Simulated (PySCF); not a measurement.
vanadium atom (V), quartet.

PySCF was given this input:
```python
from pyscf import gto, scf, dft

mol = gto.Mole()
mol.atom = '''
    V     0.00000000    0.00000000    0.00000000
'''
mol.basis = '6-31g*'
mol.spin = 3
mol.verbose = 4
mol.build()

mf = dft.UKS(mol)
mf.xc = 'pbe0'
mf.kernel()
mf.analyze()
```

**Question.** Give the total energy at the level PBE0/6-31G* in PySCF.

**Answer.** -943.5890 Eh

**Question.** What is the computed HOMO energy (PBE0/6-31G*)?

**Answer.** -4.76 eV

**Question.** Give the number of basis functions at the level PBE0/6-31G*.

**Answer.** 34

**Question.** What <S^2> does PBE0/6-31G* give?

**Answer.** 3.755

These values belong to the state on which the SCF converged, which isn't shown to be the lowest.
